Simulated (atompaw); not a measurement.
## LDA (PW92) PAW (atompaw) dataset for Cm, non-relativistic all-electron reference.

The input file (atompaw 4.2.0.5):

```
Cm 96
LDA-PW loggrid 2001 logderivrange -3 5 201
7 7 6 5 0 0
7 1 0
6 2 1
5 3 7
0 0 0
c
c
c
c
c
c
v
c
c
c
c
c
v
c
c
c
v
c
v
3
3.00 2.20 2.60 2.10
y
0.1
n
y
0.3
n
y
0.1
n
y
-0.7
n
modrrkj vanderbiltortho sinc
4 0 ultrasoft
3.00
3.00
3.00
3.00
2.75
3.00
1.15
1.15
PWSCFOUT
UPFDX 0.0125d0 UPFXMIN -7.d0 UPFZMESH 96.d0
END
```

Command:

```bash
atompaw < Cm.input > Cm.log
```

Resulting log (summary file):

```
[... start of the log left out ...]
         rc =    3.0197452301138257
        irc =         1530
   rc_shape =    2.2080076912007858
    rc_vloc =    2.6092633575966686
    rc_core =    2.1030501098526475
   Vloc: Non norm-conserving form with l= 4;e=   0.0000E+00
   Projector type: modified RKKJ projectors + Vanderbilt ortho.
   Sinc^2 compensation charge shape zeroed at   2.2080E+00

 Number of basis functions     8
 No.   n  nodes  l      Energy         Cp coeff         Occ
  1    7    6    0   -0.2712740E+00 -0.2897089E+02  0.2000000E+01
  2  999    7    0    0.1000000E+00 -0.1727670E+01  0.0000000E+00
  3    7    5    1   -0.1096289E+00 -0.2598946E+03  0.0000000E+00
  4  999    6    1    0.3000000E+00 -0.9976171E+01  0.0000000E+00
  5    6    3    2   -0.2815334E+00 -0.4983978E+01  0.1000000E+01
  6  999    4    2    0.1000000E+00  0.3257023E-01  0.0000000E+00
  7    5    1    3   -0.1099313E+01  0.1228842E+00  0.7000000E+01
  8  999    2    3   -0.7000000E+00  0.2683057E-01  0.0000000E+00

 Eigenvalues of overlap operator (in the basis of projectors):
    1       -3.12211533E+00
    2       -1.15245414E-01
    3       -5.35244599E-02
    4       -9.81310228E-03
    5        2.43543388E+00
    6        4.12782781E+00
    7        2.01171790E+02
    8        3.32920121E+04

The overlap operator has at least one negative eigenvalue!
It might be not positive definite...
Program is stopping.
This probably means that your projectors are too similar
or that your PAW basis is incomplete.
Advice: try to change your input parameters (f.i. : reference energies).
```

The run stopped because the overlap operator built from these waves and projectors is not positive definite.

The run took about 1.3 s on one core of a shared server CPU.
